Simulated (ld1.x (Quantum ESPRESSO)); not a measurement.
Pseudopotential generation for neon (Ne): PAW, LDA (PZ), non-relativistic.

```json
{
 "Element": "Ne",
 "Generator": "ld1.x (Quantum ESPRESSO) 7.5",
 "Type": "PAW",
 "Functional": "LDA (PZ)",
 "Relativity": "non-relativistic",
 "Frozen core": "[He]",
 "Valence charge": "8",
 "Reference configuration": "2s2 2p6",
 "Partial waves": "2s (bound): rcut 0.70, rcutus 0.80 bohr; 2s channel at -1.1 Ry: rcut 0.70, rcutus 0.80 bohr; 2p (bound): rcut 0.90, rcutus 1.10 bohr; 2p channel at 1.2 Ry: rcut 0.90, rcutus 1.10 bohr",
 "Local potential": "all-electron potential smoothed inside 0.65 bohr (lloc = -1)",
 "Core correction": "Bessel-smoothed model core, default radius (core density twice the valence density)",
 "Augmentation charge": "BG, radius 0.60 bohr"
}
```

All-electron outer shells of the reference configuration (LDA (PZ), non-relativistic, ld1.x):

```tsv
shell	level (eV)	outermost node (bohr)	outermost maximum (bohr)
2s	-35.99	0.22	0.69
2p	-13.54	–	0.62
```

(1) Estimate the cutoffs (Ry, on a coarse ladder) from which the occupation-weighted sum of valence levels, in a spherical-Bessel basis at the reference potential, stays within 10 and 1 mRy of its value at 400 Ry.

(2) Does the potential have ghost states?

(3) Is the overlap operator S = 1 + Σ q|β⟩⟨β| positive definite (Bessel basis up to 400 Ry)?

(4) Which valence shell sets the plane-wave cutoff?

(5) Tests: 2s2 2p5; 2s2 2p4; 2s2 2p3; 2s2 2p2; 2s1 2p6; 2s2 2p5.5. Which has the largest error in its energy relative to the reference configuration, and how large is it?

## Answers

(1) 70 Ry and 110 Ry.

(2) No extra level below or beside the all-electron valence levels (s, p, d, f tested).

(3) Yes: its lowest eigenvalue is 0.54 (s channel).

(4) 2p: its level needs 70 Ry to come within 1 mRy, against 55 Ry for 2s.

(5) 2s2 2p2, with +102 meV (all-electron minus pseudo) on +228.30 eV.

The run behind this took 0.99 s of wall time on one thread (processor not recorded).
